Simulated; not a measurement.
Consider the redistribution: silicon tetrafluoride + `CNB(C)[SiH3]` → `CN[Si](F)(F)F` + `CB(F)[SiH3]`.

Isolated molecules relaxed with PBE0-D4/def2-TZVP; ΔE leaves out vibrations. CCSD(T)/CBS is the MP2 limit (def2-TZVPP, def2-QZVPP) plus CCSD(T) − MP2 in def2-TZVPP, frozen cores. DFT in def2-TZVPP. Each species was taken in one conformer, which may not be the lowest.

`F[Si](F)(F)F`:

Z-matrix (Å, degrees):
```
Si
F 1 1.562
F 1 1.562 2 109.5
F 1 1.562 2 109.5 3 -120.0
F 1 1.562 2 109.4 3 120.0
```

`CNB(C)[SiH3]`:

Cartesian coordinates in Å:
```
C -0.912 -1.093 -1.719
N 0.005 -0.178 -1.077
B 0.121 0.152 0.272
C -0.794 -0.453 1.401
Si 1.566 1.495 0.742
H -0.378 -1.907 -2.218
H -1.581 -1.531 -0.981
H -1.523 -0.580 -2.468
H 0.637 0.263 -1.728
H -1.328 0.352 1.919
H -0.176 -0.931 2.169
H -1.537 -1.184 1.073
H 1.014 2.707 1.416
H 2.585 0.922 1.672
H 2.300 1.965 -0.474
```

`CN[Si](F)(F)F`:

```xyz
10

C    -0.424   -1.040    0.870
N    -0.244   -0.390   -0.414
Si    0.454    1.107   -0.662
F    -0.160    2.187    0.309
F     0.220    1.536   -2.159
F     2.011    1.180   -0.403
H    -1.429   -1.459    0.959
H    -0.308   -0.309    1.673
H     0.305   -1.838    1.040
H    -0.425   -0.973   -1.214
```

`CB(F)[SiH3]`:

```xyz
10

C     0.586    0.225    1.472
B     0.487   -0.498    0.096
F     1.281   -1.540   -0.141
Si   -0.785    0.032   -1.415
H    -0.393    0.225    1.965
H     1.325   -0.213    2.145
H     0.825    1.284    1.318
H    -0.011    0.416   -2.629
H    -1.650    1.182   -1.032
H    -1.666   -1.113   -1.779
```

Problem. Is it downhill or uphill in electronic energy at CCSD(T)/CBS, and by how much? (Best estimate.)

Solution. The program gave: Uphill: ΔE = +19.1 kcal/mol.

Problem. What do these levels give: r2SCAN0-D4, CAM-B3LYP-D4, PBE-QIDH, CAM-B3LYP, RPA@PBE/def2-TZVPP, CCSD(T)/def2-SVP? (An estimate is asked.)

Solution. Computed: r2SCAN0-D4 17.8, CAM-B3LYP-D4 16.4, PBE-QIDH 18.4, CAM-B3LYP 16.0, RPA@PBE/def2-TZVPP 18.6, CCSD(T)/def2-SVP 16.2 kcal/mol.

Largest T1 diagnostic among the species: 0.013.

In def2-TZVPP, CCSD(T) changes the Hartree–Fock value by +4.9 kcal/mol (the triples alone add +0.8 kcal/mol) and MP2 changes it by +6.0 kcal/mol. At CCSD(T), def2-SVP lies −2.9 kcal/mol from the extrapolated value and def2-TZVPP +0.0 kcal/mol. Leaving LDA and LC-ωPBE aside and taking each functional with its dispersion term where it has one, the values, not all of them listed here, spread over 2.3 kcal/mol, from ωB97X-V to PBE-QIDH. LDA lies +1.5 kcal/mol from PBE without D4.

Wall times of runs on species here (5 to 15 atoms): LC-wPBE/def2-TZVPP single point (2 runs), 0.9 to 3.5 s each on 4 threads; CAM-B3LYP-D4/def2-TZVPP single point (4 runs), 1.3 to 4.7 s each on 2 to 4 threads; r2SCAN0-D4/def2-TZVPP single point (4 runs), 1.9 to 6.5 s each on 2 to 4 threads; wB97X-V/def2-TZVPP single point (4 runs), 2.4 to 11 s each on 2 to 4 threads; MP2/def2-QZVPP single point (4 runs), 5.5 to 56 s each on 2 to 4 threads; PBE0-D4/def2-TZVP vibrational analysis (4 runs), 24 s to 4.3 min each on 2 to 4 threads. The processor was Arm Neoverse V2 (where recorded). Some hosts were shared with other jobs. The program was a development build.
